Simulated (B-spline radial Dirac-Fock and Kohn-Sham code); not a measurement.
# How the binding energies of Md⁵⁰⁺ add up

System: the Md⁵⁰⁺ ion, configuration 1s2 2s2 2p6 3s2 3p6 3d10 4s2 4p6 4d10 4f5; nuclear rms radius 5.8921 fm (A = 258).

Input of the calculation (task.json; shells as n, l, electrons):

```json
{"items": [{
  "Z": 101,
  "q": 50,
  "cfg": [[1, 0, 2], [2, 0, 2], [2, 1, 6], [3, 0, 2], [3, 1, 6], [3, 2, 10], [4, 0, 2], [4, 1, 6], [4, 2, 10], [4, 3, 5]],
  "A": 258,
  "rrms": 5.8921,
  "do": ["binding"]
}]}
```

Command: `python xray_run.py task.json out`

Method: ΔSCF Dirac-Fock with Breit, self-energy and vacuum polarisation, finite nucleus, configuration average. Computed with a radial atomic solver. Correlation energy is missing from these numbers. Energies are counted from the vacuum level.

All terms are in eV, carry their sign (relaxation lowers the binding energy) and add up to the binding energy; ⟨r⟩ is the mean radius of the orbital in the initial state.

```
  subshell  −ε (Koopmans)  relaxation    Breit  self-energy  vacuum polarisation  binding energy  ⟨r⟩ (bohr)
    K (1s)       149018.4      -84.52  -669.30      -505.29               146.22        147905.5       0.012
   L1 (2s)        30958.3      -39.36   -88.91       -88.61                25.19         30766.6       0.049
L2 (2p1/2)        30010.7      -45.82  -146.76       -12.51                 4.23         29809.8       0.039
L3 (2p3/2)        23844.0      -37.77   -72.64        -8.37                -0.67         23724.6       0.050
   M1 (3s)         9816.8      -14.10   -19.45       -21.10                 6.07          9768.3       0.127
M2 (3p1/2)         9386.0      -15.62   -31.74        -3.62                 1.15          9336.2       0.118
M3 (3p3/2)         7899.9      -12.41   -15.19        -2.43                -0.20          7869.6       0.138
M4 (3d3/2)         7243.7      -15.46   -13.91         1.11                -0.23          7215.2       0.119
M5 (3d5/2)         6961.7      -14.39    -9.56         0.42                -0.21          6938.0       0.124
   N1 (4s)         4164.0       -2.73    -5.91        -6.43                 1.86          4150.7       0.264
N2 (4p1/2)         3963.1       -2.96    -9.36        -1.08                 0.36          3950.1       0.260
N3 (4p3/2)         3507.9       -2.17    -4.30        -0.75                -0.06          3500.6       0.291
N4 (4d3/2)         3195.9       -2.51    -3.74         0.30                -0.07          3189.9       0.281
N5 (4d5/2)         3111.0       -2.25    -2.47         0.10                -0.06          3106.3       0.290
 N6,7 (4f)         2732.0       -2.84    -0.85         0.25                -0.05          2728.5       0.267
```

For the deepest level, K (1s), the Breit terms make up -0.453 % of the binding energy, QED -0.243 % and orbital relaxation -0.057 %.

Going to the tabulated ground configuration of the next ion removes an electron from N6,7 (4f), computed at 2728.5 eV. NIST lists 2680 ± 140 eV as the ionisation energy of this species (theoretical), -48.55 eV from the computed value, within the stated uncertainty.
